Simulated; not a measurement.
Reactions of CH₈GeO₂Si, SMILES `O[SiH](O)[CH2][GeH3]`.

Gas-phase electronic energies from the program, PBE0-D4/def2-TZVP geometries. CCSD(T)/CBS adds triple-zeta CCSD(T) − MP2 to the extrapolated MP2 energy (def2 sets, frozen cores). This one scheme is used for every species. Double bonds are as drawn, so ΔE can hold a change between cis and trans. For Ge outer-core shells are correlated without core-valence functions, which leaves a few kJ/mol of doubt a bond. Scalar relativity is left out up to krypton. One conformer a species, not always the lowest.

```
                                                                                          reaction  CCSD/CBS(def2) (kcal/mol)
                    `O[SiH](O)[CH2][GeH3]` + `O=Cc1ccco1` → `O[SiH2][CH2][GeH3]` + `O=C(O)c1ccco1`                       24.9
                         `O[SiH](O)[CH2][GeH3]` + `O[SiH2]O` → `O[SiH2]O[SiH](O)O` + `[CH3][GeH3]`                      -30.9
           `O[SiH](O)[CH2][GeH3]` + `C[NH][GeH2][OH]` → `[OH][GeH2][NH][SiH](O)O` + `C[CH2][GeH3]`                      -27.1
                                          `O[SiH](O)[CH2][GeH3]` + H₂ → `O[SiH2]O` + `[CH3][GeH3]`                       -2.2
                    `O[SiH](O)[CH2][GeH3]` + `C=[CH][AlH2]` → `C=C[SiH](O)O` + `[AlH2][CH2][GeH3]`                        0.9
       `O[SiH](O)[CH2][GeH3]` + `C[SiH](F)N[SiH2]O` → `C[SiH](F)N[SiH](O)O` + `O[SiH2][CH2][GeH3]`                        0.3
                                                    `O[SiH](O)[CH2][GeH3]` → `C[SiH](O)[GeH2][OH]`                       21.2
                                                `O[SiH](O)[CH2][GeH3]` → `O[CH2][GeH3]` + `O[SiH]`                      101.6
                                          `O[SiH](O)[CH2][GeH3]` + H₂ → `O[SiH2][CH2][GeH3]` + H₂O                       22.7
`O[SiH](O)[CH2][GeH3]` + `O[SiH2]/C=C\[SiH](O)O` → `O[SiH](O)/C=[CH]\[GeH3]` + `O[SiH2]C[SiH](O)O`                       -0.7
```

Question: Give the CCSD(T)/CBS values in the same order. (Best estimate.)

Answer: the program gave: 24.5, -30.2, -27.1, -0.9, 0.9, 0.3, 21.0, 102.0, 23.3, -0.7 kcal/mol.

Largest T1 diagnostic: 0.016, for `O[SiH]`.

Wall times of runs on species here (2 to 15 atoms): PBE0-D4/def2-TZVP relaxation (23 runs), 0.15 s to 4.3 min each on 2 to 4 threads, plus one NVIDIA H100 GPU for 10 of the runs; PBE0-D4/def2-TZVP vibrational analysis (13 runs), 0.15 s to 4.9 min each on 2 to 4 threads, plus one NVIDIA H100 GPU for one of the runs. They ran on various AMD EPYC and Arm Neoverse processors (where recorded). Some hosts and some GPUs were shared, and the program was a development build.
